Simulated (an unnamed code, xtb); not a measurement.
One start relaxed at several levels (xtb for GFN2-xTB, else the unnamed code in def2-TZVP; correlated levels with the program's default frozen cores; the unnamed code runs restricted): GeH2(CH3)2, start shape: trigonal monopyramidal, C at the apex.

```xyz
11

Ge    -0.2182    -1.0417    -0.1058
C      0.3967     0.2616     1.2661
H      0.5633    -0.2559     2.2107
H      1.3269     0.7246     0.9369
H     -0.3630     1.0312     1.4030
C     -0.3232     0.4220    -1.4493
H     -0.0248     1.3627    -0.9865
H      0.3438     0.1998    -2.2823
H     -1.3461     0.5064    -1.8162
H     -1.4382    -1.3768     0.7594
H      1.0828    -1.8342     0.0641
```
Charge 0, spin multiplicity 1.

MP2 started from a stationary point reached with B3LYP (VWN5)/def2-TZVP. The start has about Cs symmetry, which a relaxation tends to keep; saddle points are then followed down their imaginary modes, and whether a run stops on one can hang on numerical noise. Bonds are judged by distance (1.2 times the sum of covalent radii, 1.32 for bridging hydrogen, 1.5 where pieces are held stiffly; atoms across a flat four-ring of two O, N, S or halogen bridges, and doubly bridged s-block atoms, are not joined).

| level | first stationary point | lowering from it (kcal/mol) | final structure | point group | C–Ge bonds (Å) | C–H bonds (Å) | Ge–H bonds (Å) | lowest mode (cm⁻¹) | rough cost (core-s, shared machine) |
|---|---|---|---|---|---|---|---|---|---|
| GFN2-xTB | first-order saddle, 131i cm⁻¹ | 0.9 | same bonds, tetrahedral | C2v | 1.968 | 1.086 to 1.087 | 1.506 | 123 | - |
| PBE | first-order saddle, 130i cm⁻¹ | 1.0 | same bonds, tetrahedral | C2v | 1.971 | 1.098 | 1.554 | 125 | 400 |
| B3LYP (VWN5) | first-order saddle, 134i cm⁻¹ | 1.0 | same bonds, tetrahedral | C2v | 1.971 | 1.090 to 1.091 | 1.546 | 128 | 700 |
| MP2 | first-order saddle, 146i cm⁻¹ | 1.1 | same bonds, tetrahedral | C2v | (withheld) | (withheld) | (withheld) | (withheld) | 2000 (from a pre-relaxed start) |

### Question
Estimate the withheld MP2 entries.

### Answer

- MP2, C–Ge bonds (Å): 1.950
- MP2, C–H bonds (Å): 1.090
- MP2, Ge–H bonds (Å): 1.534
- MP2, lowest mode (cm⁻¹): 135
